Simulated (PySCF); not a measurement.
## Computed structure and properties of RaH2

System: RaH2 (singlet); start: template (C2v). Method: PySCF 2.14.0, RKS PBE0, Ra CRENBL with ECP78, H def2-SVP; non-relativistic Hamiltonian with scalar-relativistic core potentials where named; density fitting; no spin-orbit coupling.

Input of the relaxation:

```python
mol = gto.M(atom='''
Ra     0.00000     0.00000    -0.00928
H      2.34580    -0.00000     1.04052
H     -2.34580     0.00000     1.04052''',
    basis={'Ra': 'CRENBL', 'H': 'def2-SVP'},
    ecp={'Ra': 'CRENBL'},
    charge=0, spin=0)
mf = dft.RKS(mol, xc='PBE0')
mf.grids.atom_grid = (50, 194)
mf = mf.density_fit()  # fitting sets: Ra AutoAux, H def2-universal-JKFIT
mf.conv_tol = 1e-08; mf.max_cycle = 55
mf.kernel(dm0)  # dm0: converged density of the start geometry
# quasi-Newton relaxation in Cartesian coordinates to a largest gradient under 0.00045 Eh/bohr, steps kept in the point group
```

Run from Python with OMP_NUM_THREADS=2; the lines above give its settings. Where DIIS fails, smearing, a level shift and second-order steps follow.
It took 1.9 s on 2 threads of Arm Neoverse V1, with other jobs on the host, from the converged density of the start.

Course of the relaxation:

| step | energy above end (eV) | largest force component within the symmetry (eV/Å) |
| --- | --- | --- |
| 0 | 0.2255 | 0.603 |
| 1 | 0.1489 | 0.512 |
| 2 | 0.0211 | 0.186 |
| 3 | 0.0002 | 0.025 |
| 4 | 0.0000 | 0.000 |

Relaxed geometry (C2v):

```xyz
3

Ra    0.0000    0.0000   -0.2334
H     1.9158    0.0000    1.1526
H    -1.9158    0.0000    1.1526
```

| contact | Å |
| --- | --- |
| Ra1–H2 (H) | 2.365 |
| Ra1–H3 (H) | 2.365 |

On the finer grid (75, 302):

The HOMO is -5.10 eV and the LUMO is -1.59 eV. The dipole about the centre of mass is 7.71 D and the set of Mulliken populations of Ra1 outside the core potential is s 2.52, p 6.11, d 0.55. The D3(BJ) dispersion energy (not in the energies) is -0.020 eV.

| atom | Mulliken (e) | Löwdin (e) | spin (e) |
| --- | --- | --- | --- |
| Ra1 | 0.82 | 0.68 | 0.00 |
| H2 | -0.41 | -0.34 | 0.00 |
| H3 | -0.41 | -0.34 | 0.00 |

On the grid (50, 194), as all that follows. Harmonic modes: a minimum; lowest 397 cm⁻¹ (negative: unstable), highest 1148 cm⁻¹, zero-point energy 0.164 eV.

Taking off one H (charge -1, singlet; the rest: singlet) in vacuum, both parts rigid, costs 7.61 eV; the small basis without counterpoise inflates it. Most of it is the attraction of opposite charges; other ways to part are cheaper, and one spin state was tried for the rest.

Rigid scan of H along the line from its metal:

```tsv
distance to H2 (Å)	energy (eV)
2.06	0.283
2.16	0.114
2.26	0.026
2.36	0.000
2.46	0.021
2.56	0.078
2.76	0.263
3.06	0.628
3.46	1.140
3.96	1.708
```

One start shape was tried, so this needn't be the lowest isomer.
